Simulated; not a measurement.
Born–Oppenheimer molecular dynamics of H4O3Si (8 atoms, charge 0, multiplicity 1). It starts at the highest image of a converged band. Of that band: The profile has 2 maxima (images 2, 7) with wells between them (image 4): this band takes more than one step, which may be the mechanism or a detour left from its start path. Neighbouring images differ by up to 2.0 eV, so the band resolves the path poorly. A vibrational analysis at the climbing image gives one clearly imaginary mode, 1458i cm⁻¹: a first-order saddle point.

The calculation used RKS PBE0-D4/6-31G* in the program.

| Item | Value |
| --- | --- |
| ensemble | NVE (velocity Verlet) |
| time step | 0.5 fs |
| steps asked | 200 |
| starting velocities drawn for | 100 K |
| seed | 10251 |

Frames 2.5 fs apart, positions in Å, forces in eV/Å.

Velocities at 20 fs (Å/ps):

```
Si -7.82 0.80 3.95
H 79.86 15.97 38.72
O 5.35 -2.86 -3.05
H 8.01 2.20 -7.41
O -0.46 1.05 -2.30
H -0.21 1.39 -4.25
O 3.90 -1.76 -3.38
H -9.30 14.78 1.36
```

```xyz
8
Properties=species:S:1:pos:R:3:forces:R:3 time_fs=20 energy_less_start_eV=-0.554 T=812
Si -0.390 -0.018 0.539 -2.16 -0.27 1.81
H 1.529 0.061 1.339 0.32 0.39 0.73
O 1.534 0.043 0.370 0.85 0.34 -0.63
H 1.835 -0.852 0.191 0.27 -0.82 -0.60
O -0.964 1.325 -0.239 0.28 0.25 -0.14
H -0.982 1.329 -1.197 -0.04 0.01 -0.63
O -0.586 -1.360 -0.473 0.67 0.36 -0.63
H -1.406 -1.798 -0.232 -0.19 -0.25 0.09
8
Properties=species:S:1:pos:R:3:forces:R:3 time_fs=22.5 energy_less_start_eV=-0.557 T=818
Si -0.411 -0.016 0.551 -1.48 -0.36 1.69
H 1.730 0.110 1.410 -0.61 -0.04 -3.01
O 1.549 0.036 0.364 1.50 -0.08 2.62
H 1.861 -0.868 0.156 -0.09 0.03 -0.25
O -0.965 1.329 -0.245 0.25 0.25 -0.92
H -0.983 1.332 -1.220 0.01 -0.04 0.23
O -0.576 -1.364 -0.482 -0.06 0.25 -0.17
H -1.428 -1.766 -0.229 0.47 -0.02 -0.18
8
Properties=species:S:1:pos:R:3:forces:R:3 time_fs=25 energy_less_start_eV=-0.729 T=1038
Si -0.436 -0.015 0.567 -1.14 -0.35 1.34
H 1.898 0.157 1.324 -0.79 -0.21 -1.86
O 1.569 0.030 0.367 1.65 -0.82 1.06
H 1.882 -0.883 0.106 -0.39 0.93 0.17
O -0.964 1.333 -0.255 0.27 0.14 -0.98
H -0.984 1.333 -1.233 0.05 -0.07 0.43
O -0.565 -1.367 -0.492 0.05 0.59 0.05
H -1.427 -1.738 -0.235 0.31 -0.21 -0.20
8
Properties=species:S:1:pos:R:3:forces:R:3 time_fs=27.5 energy_less_start_eV=-0.738 T=1054
Si -0.464 -0.015 0.585 -0.95 -0.24 0.90
H 2.034 0.198 1.152 1.45 0.69 3.08
O 1.595 0.020 0.372 -1.22 -0.70 -3.62
H 1.883 -0.852 0.063 0.00 -0.14 -0.09
O -0.963 1.337 -0.268 0.34 -0.07 0.15
H -0.981 1.331 -1.227 0.06 -0.10 -0.48
O -0.554 -1.367 -0.502 0.63 1.10 0.13
H -1.410 -1.723 -0.252 -0.30 -0.55 -0.07
8
Properties=species:S:1:pos:R:3:forces:R:3 time_fs=30 energy_less_start_eV=-0.820 T=1155
Si -0.493 -0.015 0.605 -0.69 -0.13 0.32
H 2.225 0.267 1.103 -0.79 -0.39 -0.63
O 1.618 0.009 0.367 0.35 1.30 0.41
H 1.885 -0.831 0.014 0.42 -1.07 -0.34
O -0.960 1.341 -0.280 0.35 -0.26 0.23
H -0.976 1.321 -1.243 0.09 -0.14 -0.26
O -0.541 -1.364 -0.511 0.11 1.06 0.48
H -1.405 -1.738 -0.275 0.17 -0.36 -0.20
8
Properties=species:S:1:pos:R:3:forces:R:3 time_fs=32.5 energy_less_start_eV=-0.697 T=1001
Si -0.524 -0.016 0.626 -0.44 -0.05 -0.32
H 2.378 0.317 1.037 -2.31 -1.16 -1.96
O 1.642 0.001 0.362 2.13 0.33 1.04
H 1.906 -0.858 -0.049 -0.04 0.67 0.49
O -0.956 1.345 -0.292 0.32 -0.47 -0.33
H -0.965 1.304 -1.272 0.12 -0.16 0.59
O -0.527 -1.356 -0.519 -0.38 0.92 0.75
H -1.390 -1.774 -0.310 0.61 -0.09 -0.27
8
Properties=species:S:1:pos:R:3:forces:R:3 time_fs=35 energy_less_start_eV=-0.847 T=1189
Si -0.556 -0.017 0.646 -0.34 0.04 -0.84
H 2.412 0.307 0.873 0.47 0.21 0.55
O 1.673 -0.006 0.360 -0.52 -1.24 -1.39
H 1.926 -0.853 -0.087 -0.25 0.88 0.51
O -0.951 1.346 -0.305 0.33 -0.66 0.42
H -0.947 1.277 -1.272 0.11 -0.19 0.10
O -0.515 -1.345 -0.524 0.09 1.22 0.73
H -1.343 -1.818 -0.360 0.11 -0.26 -0.08
8
Properties=species:S:1:pos:R:3:forces:R:3 time_fs=37.5 energy_less_start_eV=-0.795 T=1125
Si -0.588 -0.017 0.665 -0.29 0.08 -1.22
H 2.476 0.312 0.734 1.94 1.12 1.27
O 1.702 -0.017 0.354 -2.37 -0.04 -0.78
H 1.935 -0.808 -0.101 0.12 -1.22 -0.73
O -0.945 1.345 -0.316 0.31 -0.75 1.19
H -0.922 1.238 -1.268 0.12 -0.24 -0.51
O -0.503 -1.329 -0.526 0.18 1.29 0.72
H -1.288 -1.876 -0.414 -0.01 -0.23 0.05
8
Properties=species:S:1:pos:R:3:forces:R:3 time_fs=40 energy_less_start_eV=-0.779 T=1104
Si -0.621 -0.018 0.680 -0.13 0.06 -1.47
H 2.622 0.366 0.659 -2.43 -0.87 -0.67
O 1.724 -0.027 0.345 2.14 1.16 0.81
H 1.948 -0.820 -0.149 -0.07 -0.40 -0.25
O -0.937 1.341 -0.324 0.29 -0.93 0.42
H -0.890 1.186 -1.285 0.07 -0.10 0.36
O -0.490 -1.309 -0.525 -0.42 0.73 0.69
H -1.230 -1.946 -0.466 0.55 0.35 0.12
8
Properties=species:S:1:pos:R:3:forces:R:3 time_fs=42.5 energy_less_start_eV=-0.806 T=1138
Si -0.655 -0.018 0.693 0.00 0.04 -1.52
H 2.648 0.379 0.555 -1.80 -0.68 -0.33
O 1.752 -0.035 0.338 1.92 -0.71 -0.58
H 1.955 -0.851 -0.210 -0.49 1.32 0.87
O -0.928 1.334 -0.329 0.27 -1.02 0.20
H -0.855 1.128 -1.285 0.03 0.02 0.58
O -0.478 -1.286 -0.522 -0.28 0.69 0.53
H -1.143 -1.997 -0.510 0.36 0.35 0.25
8
Properties=species:S:1:pos:R:3:forces:R:3 time_fs=45 energy_less_start_eV=-0.813 T=1149
Si -0.688 -0.018 0.703 0.07 -0.02 -1.37
H 2.592 0.365 0.434 3.00 1.75 0.51
O 1.786 -0.044 0.330 -3.08 -1.81 -0.49
H 1.937 -0.819 -0.228 -0.24 0.01 0.00
O -0.919 1.323 -0.334 0.16 -0.81 0.99
H -0.817 1.069 -1.257 0.08 -0.09 -0.34
O -0.468 -1.260 -0.517 0.17 1.14 0.36
H -1.037 -2.031 -0.539 -0.15 -0.17 0.34
8
Properties=species:S:1:pos:R:3:forces:R:3 time_fs=47.5 energy_less_start_eV=-0.892 T=1248
Si -0.722 -0.019 0.709 0.16 -0.08 -1.06
H 2.658 0.425 0.334 -0.51 -0.24 -0.05
O 1.812 -0.059 0.320 0.08 1.71 1.36
H 1.905 -0.790 -0.251 0.13 -1.49 -1.24
O -0.909 1.309 -0.335 0.12 -0.71 0.69
H -0.774 1.006 -1.243 0.05 0.03 -0.23
O -0.457 -1.230 -0.510 -0.12 0.54 0.10
H -0.935 -2.069 -0.548 0.08 0.23 0.42
```

Of the whole run (100 fs, mean temperature of the second half 1058 K): The conserved energy stayed within 0.35 meV per atom of its start (net change 0.1 meV per atom), so the integration is sound. The kinetic energy rose, since the run started high on the potential surface and went downhill. It ends in pieces (H2O + H2O2Si), so much of that is their flight and rotation, not heat. A run of 0.1 ps of so small a system gives no equilibrium averages. The orbitals stay closed-shell, which can raise the energy where a bond breaks towards radicals; this wasn't checked here.

Time of the run: 3.6 min on 2 threads of Arm Neoverse V2 (shared host), peak memory 0.12 GiB.
